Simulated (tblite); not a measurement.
Compound: C₆H₁₀F (doublet state).
Structure used (GFN2-xTB), in Å, numbered top down from 1:
```xyz
17
C6H10F angstrom
C      1.882   -0.939    0.324
C      0.734   -0.032    0.159
C      0.597    1.445    0.299
C     -0.756    1.343   -0.433
C     -0.559   -0.184   -0.573
C     -1.602   -1.058    0.121
F     -2.788   -1.048   -0.575
H      1.546   -1.948    0.567
H      2.538   -0.580    1.115
H      2.481   -1.013   -0.594
H      1.360    2.037   -0.217
H      0.539    1.818    1.326
H     -1.616    1.623    0.170
H     -0.798    1.874   -1.380
H     -0.473   -0.534   -1.610
H     -1.271   -2.101    0.165
H     -1.821   -0.691    1.128
```

All values are computed: GFN2-xTB (tblite) harmonic vibrations without scaling, gas phase. This tight-binding method is rough: wavenumbers can miss measured ones by several per cent, in bad cases by 10 to 20. One conformer, not necessarily the lowest. Open shells enter through the occupations alone, without spin polarisation, and single modes of such species can be off by tens of per cent.

Harmonic wavenumbers (cm⁻¹): 50.5, 67.8, 71.3, 113.4, 232.3, 268.9, 393.6, 450.2, 634.1, 774.0, 853.2, 893.7, 934.6, 964.1, 972.0, 1016.8, 1027.9, 1033.6, 1091.2, 1111.5, 1154.6, 1175.8, 1203.2, 1212.0, 1220.0, 1266.8, 1282.7, 1316.3, 1381.6, 1391.1, 1443.9, 1454.7, 1463.0, 1474.1, 1478.0, 2861.0, 2866.6, 2882.3, 2926.1, 2939.5, 2951.7, 2990.2, 3014.3, 3020.9, 3029.2.

A = 4318, B = 1789, C = 1368 MHz; mass 101.077 u (most abundant isotopes); point group C1, symmetry number 1; spin multiplicity 2.

What is the zero-point energy?

½Σν̃ = 31177 cm⁻¹ = 89.14 kcal/mol.

What is S at 350 K and 1 bar for an ideal gas of classical rigid rotors and harmonic oscillators?

Translation 40.57, rotation 28.29, vibration 27.52, spin (R ln 2) 1.38: S = 97.8 cal/(mol K).

And Cp and H(350 K) − H(0)?

Cp = 34.51 cal/(mol K), of which vibrations give 26.57 (their classical limit is 45 R = 89.4); H(350 K) − H(0) = 7.48 kcal/mol without the zero-point energy, 4.70 from vibrations.

Blend soft modes into free rotors: weight 1/[1 + (100 cm⁻¹/ν̃)⁴] for the oscillator and the rest for a rotor with moment μB/(μ + B), μ = h/(8π²ν), B = 10⁻⁴⁴ kg m². What vibrational entropy results?

24.16 cal/(mol K) in place of 27.52, which changes −T·S at 350 K by +1.18 kcal/mol.

What must be added to the electronic energy to get the Gibbs energy at 350 K and 1 bar?

ZPE + [H(350 K) − H(0)] − T·S = 89.14 + 7.48 − 34.22 = 62.40 kcal/mol.

How do the functions run with temperature in this model?

```json
{"T (K)": "150", "S (cal/(mol K))": "76.3", "Cp (cal/(mol K))": "19.6", "H − H(0) (kcal/mol)": "2.20", "G − H(0) (kcal/mol)": "-9.24", "ln q(vib)": "3.04"}
{"T (K)": "250", "S (cal/(mol K))": "87.7", "Cp (cal/(mol K))": "26.0", "H − H(0) (kcal/mol)": "4.46", "G − H(0) (kcal/mol)": "-17.46", "ln q(vib)": "5.15"}
{"T (K)": "298.15", "S (cal/(mol K))": "92.6", "Cp (cal/(mol K))": "30.0", "H − H(0) (kcal/mol)": "5.81", "G − H(0) (kcal/mol)": "-21.80", "ln q(vib)": "6.09"}
{"T (K)": "400", "S (cal/(mol K))": "102.7", "Cp (cal/(mol K))": "38.9", "H − H(0) (kcal/mol)": "9.31", "G − H(0) (kcal/mol)": "-31.75", "ln q(vib)": "8.06"}
{"T (K)": "600", "S (cal/(mol K))": "121.4", "Cp (cal/(mol K))": "53.7", "H − H(0) (kcal/mol)": "18.66", "G − H(0) (kcal/mol)": "-54.18", "ln q(vib)": "11.94"}
{"T (K)": "900", "S (cal/(mol K))": "146.2", "Cp (cal/(mol K))": "68.2", "H − H(0) (kcal/mol)": "37.13", "G − H(0) (kcal/mol)": "-94.42", "ln q(vib)": "17.67"}
```

q(vib) and H(0) count from the zero-point level.

Which modes carry the vibrational entropy at 350 K?

50.5 cm⁻¹: 5.11; 67.8 cm⁻¹: 4.53; 71.3 cm⁻¹: 4.43; 113.4 cm⁻¹: 3.52; 232.3 cm⁻¹: 2.15; 268.9 cm⁻¹: 1.89 cal/(mol K); the other 39 give 5.88 together.

Hindered rotation and anharmonicity are outside this model. Other conformers, if any are populated, would add a mixing term that is left out. The structure is chiral; the term R ln 2 for an equal mix with its mirror image is left out.

Run time: the GFN2-xTB harmonic vibrations run behind this (17 atoms in its input) took 0.34 s of wall time on one thread of Arm Neoverse V2. The host was shared with other jobs, which can slow a run.
